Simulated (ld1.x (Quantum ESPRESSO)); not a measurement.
PBEsol PAW dataset for Cf (Z = 98), scalar-relativistic all-electron reference.

- Element: californium
- Generator: ld1.x (Quantum ESPRESSO) 7.5
- Type: PAW
- Functional: PBEsol
- Relativity: scalar-relativistic
- Frozen core: [Xe] 4f14 5d10 5f9
- Valence charge: 11
- Reference configuration: 6s2 6p6 6d1 7s1.75 7p0 (charge +0.25)
- Partial waves: 6s (bound): rcut 1.65, rcutus 1.90 bohr; 7s (bound): rcut 1.65, rcutus 1.90 bohr; 6p (bound): rcut 2.55, rcutus 2.95 bohr; 7p (bound, empty): rcut 2.55, rcutus 2.95 bohr; 6d (bound): rcut 3.50, rcutus 3.75 bohr; 6d channel at 1.1 Ry: rcut 3.50, rcutus 3.75 bohr
- Local potential: all-electron potential smoothed inside 1.55 bohr (lloc = -1)
- Core correction: Bessel-smoothed model core inside 1.00 bohr
- Augmentation charge: BESSEL, radius 1.75 bohr

All-electron outer shells of the reference configuration (PBEsol, scalar-relativistic, ld1.x):

```
shell  level (eV)  outermost node (bohr)  outermost maximum (bohr)
   5d     -133.12                   0.39                      0.71
   6s      -61.72                   0.69                      1.18
   6p      -28.66                   0.79                      1.42
   5f       -9.84                   0.38                      0.86
   7s       -6.02                   1.54                      3.09
   6d       -3.21                   0.94                      2.18
   7p       -2.10                   1.99                      4.49
```

Task: Is the overlap operator S = 1 + Σ q|β⟩⟨β| positive definite (Bessel basis up to 400 Ry)?

Result: No: its lowest eigenvalue is -0.463, in the p channel, so the generalised eigenproblem breaks down once the basis is large enough.

Its largest configuration-test error is +1.8 meV (6s2 6p6 6d1 7s2 7p0). Test run stopped at test 3 of 7 (negative rho), 1 before it not solved. Not counted: 6s2 6p6 6d1 7s1 7p0 (pseudo-atom not self-consistent, printed error +6.2 meV).

The ghost test of this file was not conclusive. Its overlap operator is not positive definite in a basis up to 400 Ry (lowest eigenvalue p -0.46), so the file is unfit for use: the generalised eigenproblem breaks down once the basis is large enough, and its test numbers describe a broken file.

Time and hardware: the run behind this took 3.3 s on one thread (processor not recorded).
